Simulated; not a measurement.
Neutral copernicium, configuration [Rn] 5f14 6d10 7s2 (a chosen configuration; the ground configuration is not known). All-electron calculation, scalar-relativistic Kohn-Sham, PBEsol, spin-unpolarised, spherical densities, finite nucleus; Fermi nuclear charge, rms radius 6.07 fm (estimated from 0.836 A^(1/3) + 0.57 fm). Program: a radial shooting solver on a logarithmic mesh with Libxc functionals.

Unscreened Slater integrals over Kohn-Sham orbitals (hartree).

integral,value
"F0(6d,6d)",0.51856
"F2(6d,6d)",0.27069
"F4(6d,6d)",0.17969
"F0(6d,7s)",0.41785
"G2(6d,7s)",0.14729
"F0(6d,6p)",0.60621
"F2(6d,6p)",0.29077
"G1(6d,6p)",0.32238
"G3(6d,6p)",0.20261
"F0(6d,5f)",0.65896
"F2(6d,5f)",0.18946
"F4(6d,5f)",0.092988
"G1(6d,5f)",0.061329
"G3(6d,5f)",0.055824
"G5(6d,5f)",0.045286
"F0(7s,7s)",0.36835
"F0(7s,6p)",0.45280
"G1(7s,6p)",0.049168
"F0(7s,5f)",0.47394
"G3(7s,5f)",0.018287
"F0(6p,6p)",0.77118
"F2(6p,6p)",0.42229
"F0(6p,5f)",0.90568
"F2(6p,5f)",0.36532
"G2(6p,5f)",0.17241
"G4(6p,5f)",0.13839
"F0(5f,5f)",1.2710
"F2(5f,5f)",0.64895
"F4(5f,5f)",0.43351
"F6(5f,5f)",0.32257

The calculation behind this needed 0.26 s (wall time) on one thread (processor not recorded).
